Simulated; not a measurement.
## A basis-limit estimate, worked out

An elementary step of CH₇FOSi, closed shell (SiH₃F ([F][SiH3]) + CH₄O ([CH3][OH]) → CH₆OSi ([CH3][O][SiH3]) + HF; bonds formed: Si1–O7, F2–H6; bonds broken: Si1–F2, H6–O7). “Start” is the structure reached by relaxing down from the saddle towards the reactants; PBE0-D4/def2-TZVP structures. The saddle:

Si1  (-0.359, 1.079, -0.672)
F2  (-1.390, -0.368, -1.553)
H3  (0.538, 1.018, -1.849)
H4  (-1.592, 1.889, -0.733)
H5  (0.489, 1.824, 0.328)
H6  (-0.951, -0.843, -0.470)
O7  (-0.428, -0.381, 0.383)
C8  (0.711, -0.952, 1.016)
H9  (0.367, -1.687, 1.743)
H10  (1.364, -1.427, 0.282)
H11  (1.251, -0.153, 1.524)
(Å)

Computed with an electronic-structure code (basis: def2-TZVPP and def2-QZVPP); correlated methods freeze the cores.

Energies in eV:

| quantity | saddle | start |
| --- | --- | --- |
| Hartree–Fock, triple zeta (X = 3) | -13748.91573 | -13750.69564 |
| Hartree–Fock, quadruple zeta (X = 4) | -13749.45205 | -13751.24017 |
| MP2 correlation, X = 3 | -22.77607 | -22.15289 |
| MP2 correlation, X = 4 | -24.59027 | -23.95400 |
| CCSD(T) correlation, X = 3 | -24.50675 | -23.94491 |

(1) Work out the barrier at the basis limit: extrapolate Hartree–Fock as E(X) = E∞ + A exp(−7.88 √X) and the MP2 correlation as E(X) = E∞ + B X^−2.97 (the exponents that Neese and Valeev fitted for def2-TZVPP and QZVPP), then add CCSD(T) − MP2 in triple zeta.

T1 diagnostic: at most 0.012.

Results:

(1) Each step is linear, so take the differences first (saddle − start): Hartree–Fock 1.77991 (X = 3) and 1.78812 (X = 4); MP2 correlation -0.62318 and -0.63627; CCSD(T) correlation -0.56184.
Two points give E∞ = E(4) + w [E(4) − E(3)], with w = 1/(exp(7.88 (2 − √3)) − 1) = 0.1377 for Hartree–Fock and w = 1/((4/3)^2.97 − 1) = 0.7407 for the correlation.
Hartree–Fock: 1.78812 + 0.1377 × 0.00821 = 1.7893 eV.
MP2 correlation: -0.63627 + 0.7407 × (-0.01309) = -0.6460 eV.
CCSD(T) − MP2: -0.56184 − (-0.62318) = 0.0613 eV.
Sum: 1.7893 + (-0.6460) + 0.0613 = 1.2046 eV, or 27.78 kcal/mol. Plain CCSD(T) in triple zeta gives 1.2181 eV, so the larger basis shifts the result by -0.0135 eV.

The step is the kind of ligand exchange by which a precursor binds to a hydroxyl group, or is hydrolysed, in atomic layer deposition of oxides.

Labels in which every atom is bracketed show which atoms are joined, not bond orders.

For scale, one of the runs: CCSD(T)/def2-TZVPP, 233 basis functions (an equivalent command: `dft run in.yaml --threads 4`). Time: 52 s of wall clock on 4 CPU threads; the host was shared. Peak host memory: 4.3 GiB.
